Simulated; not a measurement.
Results of a calculation; reference values are marked as such.
Polarisability of the dysprosium ion Dy+, [Xe] 4f10 6s1, at imaginary frequency. Code: a radial shooting solver on a logarithmic mesh with Libxc functionals. Model: scalar-relativistic Kohn-Sham, LB94 model potential, spin-polarised, spherical densities, finite nucleus; open shells are filled with parallel spins first (spin-orbit coupling, left out, can overturn this in heavy ions); Fermi nuclear charge, rms radius 5.2218 fm. Response by self-consistent Sternheimer equations with the Hartree and adiabatic LDA kernel, the relativistic mass of each level held fixed and spin-orbit coupling left out.

w (hartree)  alpha1(iw) (bohr^3)
0.00266                    51.63
0.0143                     51.25
0.0360                     49.27
0.0697                     43.90
0.118                      34.82
0.186                      24.68
0.280                      16.52
0.413                      11.09
0.605                      7.663
0.892                      5.314
1.35                       3.496
2.12                       2.054
3.59                       1.024
6.94                      0.3988
17.5                     0.09383

Static values: alpha1 = 51.64 bohr^3 (7.652 angstrom^3; uncoupled 76.68). C6 = 393.0, triple-dipole C9 = 13730 atomic units. One-pole (London) frequency 4 C6 / (3 alpha1^2) = 0.197 hartree, against 0.478 for minus the highest occupied eigenvalue.

The run behind this took 3.2 s of wall time on one thread (processor not recorded).
